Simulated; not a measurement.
Values are calculated unless marked as measured or tabulated.
Neutral berkelium inside a hard spherical wall (all orbitals vanish at R), configuration held at [Rn] 5f9 7s2 and not refilled when levels cross. Level of theory: scalar-relativistic Kohn-Sham, PBE, spin-polarised, spherical densities, point nucleus; open shells are filled with parallel spins first (spin-orbit coupling, left out, can overturn this in heavy ions) (a radial shooting solver on a logarithmic mesh with Libxc functionals). Eigenvalues in eV for spin up, with the zero of energy where the potential of the charges vanishes at infinity; a dash marks a level that is unbound or too diffuse for the functional's potential to be trusted. A positive occupied level is held by the wall or, in an anion where self-interaction has pushed it up, behind a barrier. The pressure on the wall is -dE/dV.

R (bohr)  E (hartree)  kinetic (hartree)    e(6s)    e(6p)   e(5f)   e(7s)  e(6d, empty)  e(7p, empty)  pressure (GPa)
free      -32077.5741          38747.740  -55.555  -24.534  -4.696  -4.058        -1.097        -0.920               0
15        -32077.5741          38747.740  -55.553  -24.532  -4.694  -4.056        -1.093        -0.895        0.000137
12        -32077.5738          38747.744  -55.529  -24.508  -4.669  -4.037        -1.062        -0.786         0.00466
10        -32077.5720          38747.761  -55.421  -24.401  -4.563  -3.949        -0.944        -0.494          0.0482
6         -32077.4738          38748.308  -53.512  -22.559  -2.677  -1.676         1.169         4.145            6.42
3         -32073.7109          38764.560  -36.472   -5.677  16.032  41.577        26.230        67.268            1680
2         -32050.4584          38850.555   14.016   57.565  68.452  206.72        115.60        266.25           36300

Time and hardware: 7 timed runs behind this needed 0.33 to 0.42 s of wall time each (median 0.4 s), on one thread (processor not recorded).
